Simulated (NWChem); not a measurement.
System: C2H9AlO; SMILES of its parts OC.[CH3][AlH2]

```xyz
13

Al     0.6973    -0.7847    -0.1598
H      1.0968    -0.3999    -1.6730
H      1.9135    -0.9432     0.8846
C     -0.9546    -1.8256     0.1107
H     -1.2589    -1.8696     1.1699
H     -0.8078    -2.8684    -0.2217
H     -1.8109    -1.4372    -0.4675
C     -0.4998     2.0062    -0.2915
O      0.2088     1.0584     0.4997
H     -0.8547     2.8345     0.3386
H     -1.3658     1.4826    -0.7144
H      0.1256     2.3861    -1.1136
H      0.9536     1.4647     0.9612
```
Atoms are numbered in this order, from 1.

All runs: NWChem. Pople sets run with spherical d functions. The geometry was optimised at PBE0/def2-SVP. Total energies compare along this basis series because the functional is fixed.

```json
[
 {"level": "PBE0/STO-3G", "basis functions": "33", "energy (Ha)": "-394.0835", "highest occupied level (eV)": "-4.36", "orbital gap (eV)": "10.45", "dipole (D)": "4.84", "relative time": "1"},
 {"level": "PBE0/3-21G", "basis functions": "58", "energy (Ha)": "-396.7870", "highest occupied level (eV)": "-6.94", "orbital gap (eV)": "7.63", "dipole (D)": "5.20", "relative time": "1"},
 {"level": "PBE0/6-31G*", "basis functions": "78", "energy (Ha)": "-398.9476", "highest occupied level (eV)": "-6.96", "orbital gap (eV)": "7.34", "dipole (D)": "4.92", "relative time": "2"},
 {"level": "PBE0/6-31+G*", "basis functions": "94", "energy (Ha)": "-398.9553", "highest occupied level (eV)": "-7.13", "orbital gap (eV)": "6.61", "dipole (D)": "4.91", "relative time": "3"},
 {"level": "PBE0/6-311G**", "basis functions": "134", "energy (Ha)": "-399.0239", "highest occupied level (eV)": "-7.13", "orbital gap (eV)": "7.04", "dipole (D)": "4.93", "relative time": "5"},
 {"level": "PBE0/6-311++G**", "basis functions": "159", "energy (Ha)": "-399.0271", "highest occupied level (eV)": "-7.18", "orbital gap (eV)": "6.49", "dipole (D)": "4.83", "relative time": "10"}
]
```

Relative times are rough (shared machine, one core).
